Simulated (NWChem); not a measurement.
Molecule: GaH5S; SMILES of its parts S.[GaH3]

```xyz
7

Ga     0.0014    -0.9944    -0.0002
H      1.3827    -1.1508     0.7509
H     -1.3489    -1.1492     0.8052
H     -0.0298    -1.1241    -1.5779
S      0.0075     1.6832     0.0628
H      0.9828     1.8829    -0.8480
H     -0.9785     1.8895    -0.8349
```
Atoms are numbered in this order, from 1.

Level: B3LYP/6-31G* (spherical d) (NWChem), optimised geometry, unscaled harmonic frequencies. 

```
frequency (cm⁻¹)  IR intensity (km/mol)
----------------  ---------------------
91                                 12.4
156                                12.8
284                                 8.2
315                                13.5
499                                11.5
541                                 1.5
711                               267.5
737                               111.0
739                               112.8
1249                                1.3
1899                              225.2
1914                              255.5
1915                               88.0
2695                                0.3
2713                                0.2
```

```json
{
  "zero_point_energy": "23.5 kcal/mol",
  "thermal correction to the enthalpy at 298.15 K (with zero-point energy)": "27.7 kcal/mol",
  "heat capacity Cv": "18.1 cal/(mol K)",
  "entropy at 298.15 K and 1 atm (symmetry number 1)": "75.2 cal/(mol K)",
  "dipole_moment": "3.36 D"
}
```

Rigid rotor and harmonic oscillator; modes under 100 cm⁻¹ make the entropy uncertain.
